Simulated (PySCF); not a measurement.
# Electric field gradients and quadrupole coupling constants

Species: C4H11NO3Si.
Z-matrix (Å and degrees, GFN2-xTB geometry), rows numbered from 1:
```
C 
N   1  1.4374
C   2  1.4437  1  112.46
Si  2  1.7086  1  119.58  3   154.43
O   4  1.6304  2  101.95  1   161.91
C   5  1.3750  4  126.51  2   158.86
C   6  1.5173  5  112.05  4   -73.46
O   7  1.1974  6  125.32  5     8.63
O   7  1.3381  6  111.44  5  -171.67
H   1  1.0935  2  109.96  3    56.97
H   1  1.0859  2  109.61  3   176.67
H   1  1.0973  2  111.84  3   -63.10
H   3  1.0965  2  111.60  1    58.50
H   3  1.0942  2  109.66  1   -61.45
H   3  1.0853  2  109.37  1   178.93
H   4  1.4676  2  107.19  1    47.96
H   4  1.4692  2  117.90  1   -74.87
H   6  1.0989  5  111.92  4    47.29
H   6  1.0963  5  108.95  4   166.75
H   9  0.9715  7  110.37  6  -179.79
```

Field gradients from the PBE0/pcSseg-1 density (PySCF, non-relativistic), principal values in atomic units, ordered |Vxx| ≤ |Vyy| ≤ |Vzz|:

| atom | Vxx | Vyy | Vzz |
| --- | --- | --- | --- |
| N2 | 0.3542 | 0.7531 | -1.1073 |
| O5 | -0.5266 | -1.2391 | 1.7657 |
| O8 | 0.6181 | 0.9386 | -1.5568 |
| O9 | -0.4415 | -1.2036 | 1.6451 |

**Question.** Find the asymmetry η = (Vxx − Vyy)/Vzz and the couplings χ = eQV/h (234.96 MHz × Q in barn × V in au), with Q(14N) = 0.02044 b, Q(17O) = −0.0256 b.

**Answer.** 
```json
{"atom": "N2", "environment": "silicon-bound nitrogen", "nucleus": "14N", "η": "0.36", "χzz (MHz)": "-5.32", "χxx (MHz)": "1.70", "χyy (MHz)": "3.62"}
{"atom": "O5", "environment": "silyl ether oxygen", "nucleus": "17O", "η": "0.40", "χzz (MHz)": "-10.62", "χxx (MHz)": "3.17", "χyy (MHz)": "7.45"}
{"atom": "O8", "environment": "acid carbonyl oxygen", "nucleus": "17O", "η": "0.21", "χzz (MHz)": "9.36", "χxx (MHz)": "-3.72", "χyy (MHz)": "-5.65"}
{"atom": "O9", "environment": "acid hydroxyl oxygen", "nucleus": "17O", "η": "0.46", "χzz (MHz)": "-9.90", "χxx (MHz)": "2.66", "χyy (MHz)": "7.24"}
```

The tensor is traceless: Vxx + Vyy + Vzz = 0.

**Question.** What is Vzz at O5 in SI units (1 au = 9.71736 × 10²¹ V/m²)?

**Answer.** 1.7657 au = 17.158 × 10²¹ V/m².

**Question.** And the gradient at the other heavy atoms, for which no coupling is worked out here?

**Answer.** 
```tsv
atom	environment	Vzz (au)	η
C1	N-methyl carbon	0.214	0.06
C3	N-methyl carbon	0.250	0.23
Si4	oxygen-bound silicon	0.442	0.51
C6	sp3 carbon bound to oxygen	0.318	0.38
C7	carboxylic acid carbon	-0.429	0.98
```

**Question.** What couplings would deuterons (Q(2H) = 0.00286 b) have in place of the hydrogens, at this geometry?

**Answer.** 
```csv
atom,bonded to,bond length (Å),Vzz (au),η,χzz (kHz)
H10,C1,1.094,0.3001,0.05,202
H11,C1,1.086,0.3128,0.07,210
H12,C1,1.097,0.2925,0.05,197
H13,C3,1.096,0.2946,0.06,198
H14,C3,1.094,0.2999,0.06,202
H15,C3,1.085,0.3105,0.06,209
H16,Si4,1.468,0.1557,0.05,105
H17,Si4,1.469,0.1530,0.06,103
H18,C6,1.099,0.2825,0.07,190
H19,C6,1.096,0.2868,0.05,193
H20,O9,0.972,0.4302,0.09,289
```

The structure is a single GFN2-xTB conformer in the gas phase; no vibrational or solvent corrections. GFN2-xTB bond lengths can be off by several hundredths of an ångström, more for odd bonds, and the gradients follow them. The basis is small and wasn't made for field gradients, so the couplings can be 20 % off.

The PBE0/pcSseg-1 NMR shielding run behind this (20 atoms in its input) took 80 s of wall time on one thread of Arm Neoverse N1, with a peak memory of 1 GiB. The host was shared with other jobs.
